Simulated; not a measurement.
Task: Md, 101 electrons, occupied as [Rn] 5f13 7s1 7p1 (not the ground configuration). Method: scalar-relativistic Kohn-Sham, LDA (Slater exchange, Perdew-Wang correlation), spin-unpolarised, spherical densities, point nucleus; computed with a radial shooting solver on a logarithmic mesh with Libxc functionals. Some entries of the table are withheld. Estimate them.

| orbital | occ. | eigenvalue (Ry) | r(max) (bohr) |
|---|---|---|---|
| 1s | 2 | -10774.01 | 0.006747 |
| 2s | 2 | -2090.500 | 0.04145 |
| 2p | 6 | -1667.819 | 0.03661 |
| 3s | 2 | -542.9064 | 0.1183 |
| 3p | 6 | -428.2141 | 0.1237 |
| 3d | 10 | -343.8079 | (1) |
| 4s | 2 | -145.4363 | (2) |
| 4p | 6 | -108.1865 | 0.2856 |
| 4d | 10 | -76.04746 | 0.2880 |
| 4f | 14 | -43.72642 | 0.2456 |
| 5s | 2 | -33.63205 | 0.5320 |
| 5p | 6 | -21.61957 | 0.5980 |
| 5d | 10 | -10.54881 | 0.6660 |
| 6s | 2 | -4.73157 | 1.115 |
| 6p | 6 | -2.02404 | 1.373 |
| 5f | 13 | -0.55682 | 0.8050 |
| 7s | 1 | -0.40825 | 3.025 |
| 7p | 1 | -0.12702 | 4.750 |

Result: 
(1) 3d r(max) (bohr): 0.1016
(2) 4s r(max) (bohr): 0.2623

The calculation behind this took 0.25 s on one thread (processor not recorded).
